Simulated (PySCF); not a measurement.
Positional isomers: pyridine hydroxy+boryl. Gas-phase values, no solvent. One relaxed conformer stands for each flexible species; it need not be the lowest. Strings in code marks are SMILES.

The numbers are results of PySCF with PBE-D3(BJ)/def2-TZVP // B3LYP-D3(BJ)/def2-SVP, not measurements. Excitations are Tamm–Dancoff values on a coarser integration grid. The basis has no diffuse functions, so Rydberg states are missing or too high.

```
species           LUMO (eV)  T1 excitation (TDA) (eV)  HOMO (eV)
----------------  ---------  ------------------------  ---------
`Bc1cc(O)ccn1`          ___                       ___      -5.83
`c1(B)ccc(cn1)O`      -2.91                      2.74      -5.87
`Bc1cccc(O)n1`        -3.24                      2.67        ___
`Bc1cccnc1O`          -3.08                      2.90      -6.25
`Bc1cnccc1O`          -3.04                      2.92      -6.03
`Bc1ncccc1O`          -3.07                      2.46        ___
```

Task: What belongs in the gaps?

Result: 
- `Bc1cc(O)ccn1`, LUMO (eV): -3.18
- `Bc1cc(O)ccn1`, T1 excitation (TDA) (eV): 2.48
- `Bc1cccc(O)n1`, HOMO (eV): -6.22
- `Bc1ncccc1O`, HOMO (eV): -5.73
